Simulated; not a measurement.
# Redistribution: SiH2(OH)(SiH3) + CH8O3Si2 → Si2H6O2 + CH8O2Si2

Species: SiH2(OH)(SiH3), singlet; CH8O3Si2 `C[SiH](O)O[SiH2]O`, singlet; Si2H6O2 `O[SiH2][SiH2]O`, singlet; CH8O2Si2 `C[SiH](O)O[SiH3]`, singlet. The partners trade H for OH; both sit on Si, so the bond types are kept.

Shapes, held fixed at every level: PBE0-D4/def2-TZVP. Flexible molecules stand in one conformer, not always the lowest. Programs: an electronic-structure code. Electronic energies: no zero-point or thermal term.

```
               level                    kind  ΔE (kJ/mol)  less CCSD(T)/CBS estimate
r2SCAN-D4/def2-TZVPP                meta-GGA        +43.2                       +2.6
 B3LYP-D4/def2-TZVPP           global hybrid        +38.9                       -1.7
  PBE0-D4/def2-TZVPP           global hybrid        +41.6                       +1.0
  wB97M-V/def2-TZVPP  range-separated hybrid        +42.6                       +2.0
  wB97X-V/def2-TZVPP  range-separated hybrid        +40.6                        0.0
     CCSD/def2-TZVPP   coupled cluster or CI        +40.9                       +0.3
CCSD(T)/CBS estimate   coupled cluster or CI        +40.6                        0.0
```

The highest level, CCSD(T)/CBS estimate, gives ΔE = +40.6 kJ/mol; the levels span +38.9 to +43.2. The column of differences is taken from that level and isn't an error. No measured value is set beside it here. The CBS estimate extrapolates MP2 from def2-TZVPP and def2-QZVPP and adds CCSD(T) − MP2 in the triple-zeta set, cores frozen.

Time and hardware: 25 of the runs behind this (inputs of 9 to 14 atoms) took 2.4 to 81 s of wall time each (median 4.7 s), on 2 threads of AMD EPYC 7R13 (where recorded), plus one NVIDIA H100 GPU for 13 of the runs. Some hosts and some GPUs were shared with other jobs. The program was a development build.
